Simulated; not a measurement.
Results of a calculation; reference values are marked as such.
Species: Fe3+. Configuration: [Ar] 3d5.

Level of theory: Dirac Kohn-Sham, PBE, spin-unpolarised, spherical densities, finite nucleus; open shells are shared between the two j in proportion to 2j + 1; Fermi nuclear charge, rms radius 3.7377 fm (a radial shooting solver on a logarithmic mesh with Libxc functionals).

Energy parts (Ry):
total: -2540.59498
kinetic: 2576.07011
electron-nucleus: -6017.58734
Hartree: 1010.12353
exchange-correlation: -109.20127

Orbitals (lengths in bohr, moments of r in powers of bohr; r(90%) holds 90 % of the orbital's charge):
| orbital | occ. | eigenvalue (Ry) | r(90%) | <1/r> |
|---|---|---|---|---|
| 1s1/2 | 2 | -517.0929 | 0.104 | 25.98 |
| 2s1/2 | 2 | -63.03885 | 0.414 | 5.580 |
| 2p1/2 | 2 | -54.73944 | 0.383 | 5.526 |
| 2p3/2 | 4 | -53.82217 | 0.387 | 5.427 |
| 3s1/2 | 2 | -9.63891 | 1.20 | 1.764 |
| 3p1/2 | 2 | -7.20313 | 1.29 | 1.641 |
| 3p3/2 | 4 | -7.08698 | 1.30 | 1.619 |
| 3d3/2 | 2 | -3.18394 | 1.66 | 1.315 |
| 3d5/2 | 3 | -3.17086 | 1.67 | 1.310 |

The highest occupied level is 3d5/2 at -43.142 eV. Summed over all electrons, <r^2> = 13.27 bohr^2, which gives a Langevin (diamagnetic) susceptibility term of -10.5 x 10^-6 cm^3/mol.

The calculation behind this took 0.09 s of wall time on one thread (processor not recorded).
